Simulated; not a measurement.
Reaction (ligand exchange at the Si–C bond): `N[SiH2]CCF` + `[NH2][InH2]` → `N[SiH2][NH][InH2]` + `CCF`

Gas-phase electronic energies from the program, PBE0-D4/def2-TZVP geometries. CBS: MP2 limit from def2 TZ/QZ plus the TZ coupled-cluster correction, frozen cores. DFT in def2-TZVPP. Elements past krypton have def2 core potentials. For In outer-core shells are correlated without core-valence functions, which leaves a few kJ/mol of doubt a bond. Each species was taken in one conformer, which may not be the lowest. Close contacts that the SMILES don't draw, and that count in the energies: In···N 2.39 Å in `N[SiH2][NH][InH2]`.

| species | r2SCAN-D4 energy (Eh) |
| --- | --- |
| `N[SiH2]CCF` | -525.10374 |
| `[NH2][InH2]` | -247.33726 |
| `N[SiH2][NH][InH2]` | -593.43662 |
| `CCF` | -179.04282 |

Task: Work out ΔE.

Result: ΔE = (-593.43662) + (-179.04282) − (-525.10374) − (-247.33726) = -0.03844 Eh = -100.9 kJ/mol. CCSD(T)/CBS gives -108.5 kJ/mol.

Largest T1 diagnostic among the species: 0.016.

From PBE to PBE0 (25 % exact exchange), in def2-TZVPP and without D4, ΔE moves by −7.5 kJ/mol. The D4 term adds −6.1 kJ/mol with B3LYP and −3.0 kJ/mol with PBE0; it sums over pairs of atoms, weighted by their polarisabilities, and B3LYP, whose exchange is more repulsive, gets the larger term.

B3LYP here is the variant with VWN-RPA as its local correlation; programs differ in this.

Wall times of runs on species here (6 to 13 atoms): PBE0-D4/def2-TZVPP single point (4 runs), 1.2 to 5.5 s each; CCSD(T)/def2-TZVPP single point (4 runs), 9.5 s to 13 min each. They ran on 2 to 4 threads of Arm Neoverse V1 or Arm Neoverse V2 (where recorded). Some hosts were shared, so the times are rough. The program was a development build.
